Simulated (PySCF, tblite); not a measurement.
CH₉B₂N₂P.
Cartesian coordinates in Å at the GFN2-xTB level; atoms count from 1:
```xyz
15
CH9B2N2P angstrom
C     -2.908   -0.085    0.166
N     -1.570   -0.331   -0.321
B     -0.558    0.592   -0.511
P      1.085    0.058   -1.261
B      2.307    0.609    0.058
N      3.145   -0.303    0.676
H     -3.654   -0.354   -0.587
H     -3.107   -0.667    1.071
H     -3.013    0.972    0.399
H     -1.425   -1.302   -0.565
H     -0.750    1.721   -0.259
H      1.045   -1.309   -1.016
H      2.405    1.748    0.321
H      3.860   -0.050    1.336
H      3.135   -1.289    0.470
```

Jobs on this species (15 atoms, 54 electrons) with PySCF (density fitting) and tblite. Hardware of each: one thread, Intel Xeon at 2.50 GHz (x86_64) (shared host). Other jobs ran on the host; a repeat could differ by tens of per cent or more.

```
level and settings                                     work  basis functions  SCF cycles  wall time
          GFN2-xTB                        L-BFGS relaxation                –           –          –
          GFN2-xTB            Hessian by finite differences                –           –          –
     PBE0/pcSseg-1  shieldings, charges and field gradients              154          12       62 s
```

Question: Fill in the missing figures.

Answer: 
